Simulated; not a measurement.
Sr15+, 23 electrons, occupied as [Ar] 3d3 4s2 (not the ground configuration). Method: scalar-relativistic Kohn-Sham, exchange-only B88, spin-polarised, spherical densities, finite nucleus; open shells are filled with parallel spins first (spin-orbit coupling, left out, can overturn this in heavy ions); Fermi nuclear charge, rms radius 4.224 fm; computed with a radial shooting solver on a logarithmic mesh with Libxc functionals.

Local quantities along the radius. ELF = 1/(1 + alpha^2) is the electron localisation function; alpha = (tau - tau_W)/tau_unif compares the Pauli kinetic energy density with that of the uniform gas (summed over spins); 4 pi r^2 rho is in e/bohr; r v_xc is r times the local exchange-correlation potential of spin up (hartree bohr); -r V(r) is the screened charge that the Kohn-Sham potential of spin up presents (atomic units). tau is taken from the large components.

r (bohr)	ELF	alpha	4 pi r^2 rho	r v_xc	-r V(r)
0.002442	1.000	0.02131	2.932	-0.1236	37.68
0.003104	1.000	0.02234	4.422	-0.1424	37.58
0.003977	0.999	0.02409	6.663	-0.1666	37.45
0.005097	0.999	0.02681	9.854	-0.1960	37.27
0.006479	0.999	0.03083	14.07	-0.2300	37.07
0.008303	0.999	0.03730	19.73	-0.2707	36.79
0.01064	0.998	0.04781	26.61	-0.3167	36.45
0.01353	0.996	0.06507	33.95	-0.3647	36.03
0.01733	0.991	0.09753	41.13	-0.4152	35.50
0.02221	0.974	0.1621	46.27	-0.4621	34.86
0.02824	0.920	0.2947	47.79	-0.4991	34.11
0.03618	0.741	0.5912	45.49	-0.5249	33.18
0.04637	0.441	1.125	41.47	-0.5406	32.10
0.05895	0.304	1.514	40.20	-0.5616	30.89
0.07554	0.414	1.191	45.07	-0.6393	29.51
0.0968	0.672	0.6994	53.82	-0.7661	28.00
0.1231	0.804	0.4945	57.37	-0.8539	26.42
0.1577	0.750	0.5768	48.71	-0.8724	24.71
0.2021	0.379	1.279	33.18	-0.8282	22.98
0.2569	0.206	1.963	25.72	-0.8208	21.34
0.3292	0.549	0.9071	29.23	-1.006	19.85
0.4218	0.800	0.5006	29.79	-1.097	18.45
0.5363	0.698	0.6573	19.86	-1.008	17.32
0.6872	0.242	1.769	8.962	-0.8122	16.48
0.8806	0.203	1.981	4.541	-0.6894	15.97
1.119	0.740	0.5933	2.501	-0.6079	15.69
1.435	0.971	0.1716	0.7220	-0.4398	15.45
1.838	0.993	0.08109	0.07840	-0.2960	15.30
2.337	0.995	0.06986	0.002887	-0.1879	15.19

On this mesh the ELF has minima near r = 0.059, 0.26, 0.77 bohr, which separate the shells, and maxima near 0.14 (0.80), 0.42 (0.80), 2.1 (1.00).

The run behind this took 0.12 s of wall time on one thread (processor not recorded).
